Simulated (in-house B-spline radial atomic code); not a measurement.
Ionisation energies along the 22-electron series, configuration 1s2 2s2 2p6 3s2 3p6 3d3/2(4), as differences of self-consistent energies. Dirac energy differences include first-order Breit, QED and recoil terms. NIST's values go from ground level to ground level; the uncertainty of those that are theory runs from under 0.1 % in few-electron ions to several per cent in heavy many-electron ones. Computed with a radial B-spline atomic code at the basis-set limit: Dirac-Hartree-Fock, jj configuration that fills j = l - 1/2 first, finite nuclei.

A number in brackets counts the electrons of a j subshell.

| ion | configuration after | ionisation energy (eV) | IE/(q+1)² (eV) | -ε less Coulomb ΔSCF (eV) | Breit and QED recoil part (eV) | tabulated value (eV) | tabulated kind | computed minus tabulated (eV) |
| --- | --- | --- | --- | --- | --- | --- | --- | --- |
| Tb43+ | [Ar] 3d3/2(3) | 3457.6 | 1.786 | 2.4745 | -2.7395 | 3458 | tabulated theory | 0 |
| Dy44+ | [Ar] 3d3/2(3) | 3607.2 | 1.7813 | 2.4798 | -2.9202 | 3607 | tabulated theory | 0 |
| Ho45+ | [Ar] 3d3/2(3) | 3759.9 | 1.7769 | 2.4851 | -3.1087 | 3760 | tabulated theory | 0 |
| Er46+ | [Ar] 3d3/2(3) | 3915.9 | 1.7727 | 2.4904 | -3.3052 | 3916 | tabulated theory | 0 |
| Tm47+ | [Ar] 3d3/2(3) | 4075.0 | 1.7687 | 2.4957 | -3.5098 | 4075 | tabulated theory | 0 |
| Yb48+ | [Ar] 3d3/2(3) | 4237.4 | 1.7649 | 2.5009 | -3.7227 | 4238 | tabulated theory | -1 |
| Lu49+ | [Ar] 3d3/2(3) | 4403.1 | 1.7612 | 2.5062 | -3.9442 | 4403 | tabulated theory | 0 |
| Hf50+ | [Ar] 3d3/2(3) | 4572.0 | 1.7578 | 2.5114 | -4.1743 | 4573 | tabulated theory | -1 |
| Ta51+ | [Ar] 3d3/2(3) | ? | ? | ? | ? | ? | tabulated theory | ? |
| W52+ | [Ar] 3d3/2(3) | 4919.6 | 1.7514 | 2.522 | -4.6616 | 4927 | semi-empirical | -7 |
| Re53+ | [Ar] 3d3/2(3) | ? | ? | ? | ? | ? | tabulated theory | ? |
| Os54+ | [Ar] 3d3/2(3) | 5280.2 | 1.7455 | 2.5326 | -5.1858 | 5280 | tabulated theory | 0 |
| Ir55+ | [Ar] 3d3/2(3) | 5465.5 | 1.7428 | 2.5379 | -5.4624 | 5466 | tabulated theory | 0 |
| Pt56+ | [Ar] 3d3/2(3) | 5654.1 | 1.7403 | 2.5432 | -5.7488 | 5654 | tabulated theory | 0 |
| Au57+ | [Ar] 3d3/2(3) | 5846.0 | 1.7378 | 2.5485 | -6.0453 | 5846 | tabulated theory | 0 |
| Hg58+ | [Ar] 3d3/2(3) | 6041.2 | 1.7355 | 2.5538 | -6.352 | 6041 | tabulated theory | 0 |
| Tl59+ | [Ar] 3d3/2(3) | 6239.8 | 1.7333 | 2.5592 | -6.6692 | 6241 | tabulated theory | -1 |
| Pb60+ | [Ar] 3d3/2(3) | 6441.7 | 1.7312 | 2.5646 | -6.997 | 6442 | tabulated theory | 0 |
| Bi61+ | [Ar] 3d3/2(3) | 6647.0 | 1.7292 | 2.57 | -7.3357 | 6648 | tabulated theory | -1 |
| Po62+ | [Ar] 3d3/2(3) | 6855.6 | 1.7273 | 2.5754 | -7.6855 | 6856 | tabulated theory | 0 |
| At63+ | [Ar] 3d3/2(3) | ? | ? | ? | ? | ? | tabulated theory | ? |
| Rn64+ | [Ar] 3d3/2(3) | 7283.0 | 1.7238 | 2.5863 | -8.419 | 7283 | tabulated theory | 0 |
| Fr65+ | [Ar] 3d3/2(3) | 7501.8 | 1.7222 | 2.5918 | -8.8032 | 7500 | tabulated theory | 2 |
| Ra66+ | [Ar] 3d3/2(3) | 7724.0 | 1.7206 | 2.5974 | -9.1993 | 7720 | tabulated theory | 4 |

Question: Fill in the row of Ta51+.

Answer: ionisation energy (eV): 4744.1; IE/(q+1)² (eV): 1.7545; -ε less Coulomb ΔSCF (eV): 2.5167; Breit and QED recoil part (eV): -4.4134; tabulated value (eV): 4745; computed minus tabulated (eV): -1.

Question: Fill in the row of Re53+.

Answer: ionisation energy (eV): 5098.3; IE/(q+1)² (eV): 1.7484; -ε less Coulomb ΔSCF (eV): 2.5273; Breit and QED recoil part (eV): -4.919; tabulated value (eV): 5099; computed minus tabulated (eV): -1.

Question: Fill in the row of At63+.

Answer: ionisation energy (eV): 7067.6; IE/(q+1)² (eV): 1.7255; -ε less Coulomb ΔSCF (eV): 2.5809; Breit and QED recoil part (eV): -8.0465; tabulated value (eV): 7068; computed minus tabulated (eV): 0.

Cost: 48 timed runs behind this needed 0.18 to 0.57 s of wall time each (median 0.27 s), on one thread (processor not recorded).
